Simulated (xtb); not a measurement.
H2Al2F4, singlet, at a GFN2-xTB geometry (such geometries of metal compounds can be far from the true shape).

xtb was given this input:
```
$ xtb mol.xyz --gfn 1 --etemp 3000 --json

# file mol.xyz
8

Al     1.26899936     0.00390037     0.00215817
Al    -1.26899936    -0.00390037    -0.00215817
H     -0.00373604     1.21325691     0.00411433
F      2.02790463     0.00134015     1.44625611
F      2.03278201     0.01114068    -1.43935016
H      0.00373604    -1.21325691    -0.00411433
F     -2.03278201    -0.01114068     1.43935016
F     -2.02790463    -0.00134015    -1.44625611
```

Q: What does this run give for the total energy (a free energy at this electronic temperature), partial charges in atom order, HOMO-LUMO gap, dipole moment?

A: 
```
Property                                                                                                                              Value
-----------------------------------------------------------  ------------------------------------------------------------------------------
total energy (a free energy at this electronic temperature)                                                                     -24.4922 Eh
partial charges in atom order                                Al1 0.70, Al2 0.70, H3 -0.07, F4 -0.31, F5 -0.31, H6 -0.07, F7 -0.31, F8 -0.31
HOMO-LUMO gap                                                                                                                       3.30 eV
dipole moment                                                                                                                        0.00 D
```
